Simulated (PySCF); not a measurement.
C₄H₅, SMILES C=[C]C=C (connectivity only; charge and spin as stated), charge +1, multiplicity 1. Atoms are numbered in the order given.

```xyz
9

C     -0.1766     1.8473     0.0000
C      0.1643     0.6106     0.0000
C      0.5458    -0.7110     0.0000
C     -0.4212    -1.6878     0.0000
H     -0.3267     2.3953     0.9448
H     -0.3267     2.3953    -0.9448
H      1.6136    -0.9623     0.0000
H     -1.4870    -1.4339     0.0000
H     -0.1466    -2.7491     0.0000
```
Charge +1, spin multiplicity 1.

The structure is a stationary point at B3LYP-D3(BJ)/def2-SVP. The multiplicity is an assumed one; other spin states were not compared. The isomer is the one that the SMILES or the coordinates give; other isomers of the formula were not compared. One conformer was computed; it need not be the lowest.

Two levels are set side by side: PBE/pcSseg-1 (PySCF) and PBE0/pcSseg-1 (PySCF). GIAO shifts against TMS (¹H), TMS (¹³C) at the same level; non-relativistic, no solvent, atoms listed together averaged. Differences are taken from unrounded values.

```tsv
quantity	PBE0
δ(¹³C) of C1 (ppm)	83.5
δ(¹³C) of C2 (ppm)	284.3
δ(¹³C) of C3 (ppm)	128.3
δ(¹³C) of C4 (ppm)	233.1
δ(¹H) of H5, H6 (ppm)	7.96
δ(¹H) of H7 (ppm)	8.63
```

Task: What does PBE give, and how far is it from PBE0? (The exact figures need the calculation; the answer reports its results.)

Result: 
```json
[
 {"quantity": "δ(¹³C) of C1 (ppm)", "PBE": "80.4", "PBE minus PBE0": "-3.1"},
 {"quantity": "δ(¹³C) of C2 (ppm)", "PBE": "269.6", "PBE minus PBE0": "-14.7"},
 {"quantity": "δ(¹³C) of C3 (ppm)", "PBE": "129.5", "PBE minus PBE0": "1.1"},
 {"quantity": "δ(¹³C) of C4 (ppm)", "PBE": "229.5", "PBE minus PBE0": "-3.6"},
 {"quantity": "δ(¹H) of H5, H6 (ppm)", "PBE": "7.71", "PBE minus PBE0": "-0.25"},
 {"quantity": "δ(¹H) of H7 (ppm)", "PBE": "8.58", "PBE minus PBE0": "-0.05"}
]
```

Rough cost on one machine, each run with all the roots and properties that it gave: PBE0 against PBE within a factor of 2.
